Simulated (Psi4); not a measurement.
H₃Si₂, charge +1, singlet, geometry from GFN2-xTB (a state made from the parent by changing its charge); CAM-B3LYP/6-31G run with Psi4.

The Psi4 input:
```
memory 2 GB

molecule {
1 1
  Si    1.08973843   -0.57099265    0.15543880
  Si   -0.96008937    0.45684283   -0.11017245
  H     1.98893461    0.44226541   -0.48189672
  H    -1.79656936    1.60018563   -0.54775697
  H    -2.00745197   -0.44435350    0.39592494
no_reorient
}

set basis 6-31g

energy('cam-b3lyp')
print_variables()
```

Output, abridged:

```
   => Loading Basis Set <=

    Name: 6-31G
    Role: ORBITAL
    Keyword: BASIS

         ---------------------------------------------------------
                                   SCF
               by Justin Turney, Rob Parrish, Andy Simmonett
                          and Daniel G. A. Smith
                              RKS Reference
         ---------------------------------------------------------

  ==> Geometry <==

    Molecular point group: c1
    Full point group: C1

    Geometry (in Angstrom), charge = 1, multiplicity = 1:

       Center              X                  Y                   Z               Mass
    ------------   -----------------  -----------------  -----------------  -----------------
         SI           1.059253963329    -0.544152532406     0.144795292231    27.976926534650
         SI          -0.990573836671     0.483682947594    -0.120815957769    27.976926534650
         H            1.958450143329     0.469105527594    -0.492540227769     1.007825032230
         H           -1.827053826671     1.627025747594    -0.558400477769     1.007825032230
         H           -2.037936436671    -0.417513382406     0.385281432231     1.007825032230

  Running in c1 symmetry.

  Rotational constants: A =      3.70566  B =      0.19760  C =      0.18762 [cm^-1]
  Rotational constants: A = 111092.91687  B =   5923.99049  C =   5624.55989 [MHz]
  Nuclear repulsion =   67.293100288738742

  Charge       = 1
  Multiplicity = 1
  Electrons    = 30
  Nalpha       = 15
  Nbeta        = 15

  ==> Algorithm <==

  SCF Algorithm Type is DF.
  DIIS enabled.
  MOM disabled.
  Fractional occupation disabled.
  Guess Type is SAD.
  Energy threshold   = 1.00e-06
  Density threshold  = 1.00e-06
  Integral threshold = 1.00e-12

  ==> Primary Basis <==

  Basis Set: 6-31G
    Blend: 6-31G
    Number of shells: 20
    Number of basis functions: 32
    Number of Cartesian functions: 32
    Spherical Harmonics?: false
    Max angular momentum: 1

  ==> DFT Potential <==

   => LibXC <=

    Version 7.1.2
    S. Lehtola, C. Steigemann, M. J. T. Oliveira, and M. A. L. Marques,  SoftwareX 7, 1–5 (2018) (10.1016/j.softx.2017.11.002)

   => Composite Functional: CAM-B3LYP <=

    CAM-B3LYP Hyb-GGA Exchange-Correlation Functional

    T. Yanai, D. P. Tew, and N. C. Handy,  Chem. Phys. Lett. 393, 51 (2004) (10.1016/j.cplett.2004.06.011)

    Deriv               =              1
    GGA                 =           TRUE
    Meta                =          FALSE

    Exchange Hybrid     =           TRUE
    MP2 Hybrid          =          FALSE

   => Exchange Functionals <=

    0.3500         Becke 88 [omega = 0.3300]
    0.4600   Short-range recipe for B88 functional - erf [omega = 0.3300]

   => Exact (HF) Exchange <=

    0.4600            HF,LR [omega = 0.3300]
    0.1900               HF

   => Correlation Functionals <=

    0.1900   Vosko, Wilk & Nusair (VWN5)
    0.8100   Lee, Yang & Parr

   => LibXC Density Thresholds  <==

    XC_HYB_GGA_XC_CAM_B3LYP:  1.00E-14

   => Molecular Quadrature <=

    Radial Scheme          =       TREUTLER
    Pruning Scheme         =           NONE
    Nuclear Scheme         =       TREUTLER

    Blocking Scheme        =         OCTREE
    BS radius alpha        =              1
    Pruning alpha          =              1
    Radial Points          =             75
    Spherical Points       =            302
    Total Points           =         108215
    Total Blocks           =            859
    Max Points             =            255
    Max Functions          =             31
    Weights Tolerance      =       1.00E-15

   => Loading Basis Set <=

    Name: (6-31G AUX)
    Role: JKFIT
    Keyword: DF_BASIS_SCF

  ==> Integral Setup <==

  SCF_SUBTYPE=INCORE selected. In-core MEM_DF algorithm will be used.
  Using in-core AOs.

  ==> MemDFJK: Density-Fitted J/K Matrices <==

    J tasked:                   Yes
    K tasked:                   Yes
    wK tasked:                  Yes
    Omega:                3.300E-01
    Algorithm:                 Core
    Schwarz Cutoff:           1E-12
    Mask sparsity (%):       0.3906
    Fitting Condition:        1E-10

   => Auxiliary Basis Set <=

  Basis Set: (6-31G AUX)
    Blend: CC-PVDZ-JKFIT
    Number of shells: 99
    Number of basis functions: 335
    Number of Cartesian functions: 335
    Spherical Harmonics?: false
    Max angular momentum: 3

  Minimum eigenvalue in the overlap matrix is 1.3879036437E-02.
  Reciprocal condition number of the overlap matrix is 3.7374914430E-03.
    Using symmetric orthogonalization.

  ==> Pre-Iterations <==

  SCF Guess: Superposition of Atomic Densities via on-the-fly atomic UHF (no occupation information).

   -------------------------
    Irrep   Nso     Nmo
   -------------------------
     A         32      32
   -------------------------
    Total      32      32
   -------------------------

  ==> Iterations <==

                           Total Energy        Delta E     RMS |[F,P]|

   @DF-RKS iter SAD:  -580.03695175026087   -5.80037e+02   0.00000e+00
   @DF-RKS iter   1:  -580.27159837114914   -2.34647e-01   3.28245e-03 ADIIS/DIIS
   @DF-RKS iter   2:  -580.28179614018518   -1.01978e-02   1.36939e-03 ADIIS/DIIS
   @DF-RKS iter   3:  -580.28375368010461   -1.95754e-03   2.15152e-04 ADIIS/DIIS
   @DF-RKS iter   4:  -580.28382893085643   -7.52508e-05   4.49943e-05 DIIS
   @DF-RKS iter   5:  -580.28384142500249   -1.24941e-05   2.39080e-05 DIIS
   @DF-RKS iter   6:  -580.28384684311368   -5.41811e-06   1.63976e-05 DIIS
   @DF-RKS iter   7:  -580.28385296177748   -6.11866e-06   6.13092e-06 DIIS
   @DF-RKS iter   8:  -580.28385382724377   -8.65466e-07   6.91979e-07 DIIS
  Energy and wave function converged.

  ==> Post-Iterations <==

   Electrons on quadrature grid:
      Ntotal   =   29.9999956380 ; deviation = -4.362e-06

    Orbital Energies [Eh]
    ---------------------

    Doubly Occupied:

[...]
    Virtual:

[...]
    Final Occupation by Irrep:
              A
    DOCC [    15 ]
    NA   [    15 ]
    NB   [    15 ]

  @DF-RKS Final Energy:  -580.28385382724377

   => Energetics <=

    Nuclear Repulsion Energy =             67.2931002887387422
    One-Electron Energy =                -929.7712181177921593
    Two-Electron Energy =                 314.5392083309653231
    DFT Exchange-Correlation Energy =     -32.3449443291557515
    Empirical Dispersion Energy =           0.0000000000000000
    VV10 Nonlocal Energy =                  0.0000000000000000
    Total Energy =                       -580.2838538272438882

Computation Completed

Properties will be evaluated at   0.000000,   0.000000,   0.000000 [a0]

Properties computed using the SCF density matrix

 Multipole Moments:

 ------------------------------------------------------------------------------------
     Multipole            Electronic (a.u.)      Nuclear  (a.u.)        Total (a.u.)
 ------------------------------------------------------------------------------------

 L = 1.  Multiply by 2.5417464519 to convert [e a0] to [Debye]
 Dipole X            :          1.3169554           -1.7858259           -0.4688704
 Dipole Y            :         -0.9860865            1.5723347            0.5862482
 Dipole Z            :          0.3741868           -0.6235125           -0.2493257
 Magnitude           :                                                    0.7910055

 ------------------------------------------------------------------------------------

  Variable Map:
  ----------------------------------------------------------------------------
[...]
  Array Variable Map:
  ----------------------------------------------------------------------------
[...]
[...]
```
